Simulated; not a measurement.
Reactions of C$_{2}$H$_{7}$FSSi, SMILES `CC(F)S[SiH3]`.

Gas-phase electronic energies from the program, PBE0-D4/def2-TZVP geometries. CCSD(T)/CBS is the MP2 limit (def2-TZVPP, def2-QZVPP) plus CCSD(T) − MP2 in def2-TZVPP, frozen cores. This one scheme is used for every species, atoms too. Functionals use def2-TZVPP. Open shells (•) are unrestricted, without spin–orbit coupling. Spin–orbit coupling would lower the free atoms: a little for C, F, S, Si. Elements past krypton have def2 core potentials. Bonds to Cd, Sn, Te are less sure, by a few kJ/mol each and by 10 to 20 or more in all where they break to atoms, as the def2 sets lack core-valence functions. Each species was taken in one conformer, which may not be the lowest.

```
                                                                  reaction  ωB97M-V (eV)  B2PLYP (eV)  CCSD(T)/CBS(def2) (eV)
          `CC(F)S[SiH3]` + `C[SiH](Cl)Cl` → `C[Si](C)(Cl)Cl` + `FCS[SiH3]`         -0.42        -0.41                   -0.40
                                   `CC(F)S[SiH3]` + H₂ → `CCS[SiH3]` + H–F         -0.88        -0.94                   -1.01
                          `CC(F)S[SiH3]` → `FCS[SiH3]` + `[CH2]` (triplet)          4.71         4.55                    4.69
          `CC(F)S[SiH3]` + `[OH][Cd][OH]` → `[OH][Cd][O][SiH3]` + `CC(F)S`         -0.60        -0.65                   -0.57
                       `CC(F)S[SiH3]` + `CSCF` → `CSC(F)[SiH3]` + `CC(F)S`          0.69         0.70                    0.71
                     `CC(F)S[SiH3]` + `OC(F)F` → `CC(F)OC(F)F` + `[SiH3]S`         -0.04        -0.04                    0.00
             `CC(F)S[SiH3]` + `S[SiH]1CO1` → `[SiH3]S[SiH]1CO1` + `CC(F)S`         -0.11        -0.11                   -0.12
`CC(F)S[SiH3]` + `[BH]1[NH][SnH2]1` → `[CH3][SnH]1[BH][NH]1` + `FCS[SiH3]`         -0.08        -0.14                   -0.16
                              `CC(F)S[SiH3]` → 2 C• + F• + 7 H• + S• + Si•         43.66        42.89                   43.51
    `CC(F)S[SiH3]` + `[CH3][AlH][TeH]` → `[CH3][AlH][Te][SiH3]` + `CC(F)S`         -0.11        -0.12                   -0.15
```

Largest T1 diagnostic: 0.017, for `[OH][Cd][OH]`.

Wall-clock times of runs on species here (2 to 12 atoms): PBE0-D4/def2-TZVPP single point (22 runs), 0.05 to 7.5 s each on 2 to 4 threads, plus one NVIDIA H100 GPU for one of the runs; B97M-V/def2-TZVPP single point (17 runs), 0.15 to 17 s each on 2 to 4 threads; PBE0-D4/def2-TZVP relaxation (22 runs), 0.15 to 83 s each on 2 to 4 threads, plus one NVIDIA H100 GPU for one of the runs; PBE0-D4/def2-TZVP vibrational analysis (17 runs), 0.15 s to 6.6 min each on 2 to 4 threads. They ran on various AMD EPYC, Arm Neoverse and Intel Xeon processors (where recorded). Some hosts and some GPUs were shared with other jobs. The program was a development build.
